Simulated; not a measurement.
Reactions of BClH6SiSn, SMILES `B[SiH](Cl)[SnH3]`.

Program: an electronic-structure code. Geometries: PBE0-D4/def2-TZVP. ΔE: electronic, gas phase. CCSD(T)/CBS adds triple-zeta CCSD(T) − MP2 to the extrapolated MP2 energy (def2 sets, frozen cores). This one scheme is used for every species. def2 core potentials past Kr. For Ge, Se, Sn outer-core shells are correlated without core-valence functions, which leaves a few kJ/mol of doubt a bond. Scalar relativity is left out up to krypton. Each species was taken in one conformer, which may not be the lowest. Close contacts that the SMILES don't draw, and that count in the energies: Cl···B 2.18 Å in `B[SiH](N)Cl`.

Order these by ΔE at CCSD(T)/CBS, lowest first. (Estimate.)
A. `B[SiH](Cl)[SnH3]` + `CO[SiH2]N` → `CO[SiH2][SnH3]` + `B[SiH](N)Cl`
B. `B[SiH](Cl)[SnH3]` + `O[SiH2][GeH3]` → `BO[SiH2][GeH3]` + `Cl[SiH2][SnH3]`
C. `B[SiH](Cl)[SnH3]` + `OC(F)(F)F` → `FC(F)(F)[O][SnH3]` + `B[SiH2]Cl`
D. `B[SiH](Cl)[SnH3]` + `[SiH3]Cl` → `B[SiH2]Cl` + `Cl[SiH2][SnH3]`
E. `B[SiH](Cl)[SnH3]` + `N=CS` → `N=C[S][SnH3]` + `B[SiH2]Cl`
F. `B[SiH](Cl)[SnH3]` + H₂Se → `B[SeH]` + `Cl[SiH2][SnH3]`

B (-150.8 kJ/mol), F (-105.1 kJ/mol), E (-22.8 kJ/mol), C (-6.8 kJ/mol), D (+11.9 kJ/mol), A (+26.5 kJ/mol).

Largest T1 diagnostic: 0.015, for `N=C[S][SnH3]`.

Wall-clock times of runs on species here (3 to 12 atoms): PBE0-D4/def2-TZVP relaxation (15 runs), 3.7 s to 3 min each on 2 to 4 threads, plus one NVIDIA H100 GPU for one of the runs; PBE0-D4/def2-TZVP vibrational analysis (10 runs), 4.5 s to 3.3 min each on 2 to 4 threads. They ran on various AMD EPYC and Arm Neoverse processors (where recorded). Some hosts and some GPUs were shared, and the program was a development build.
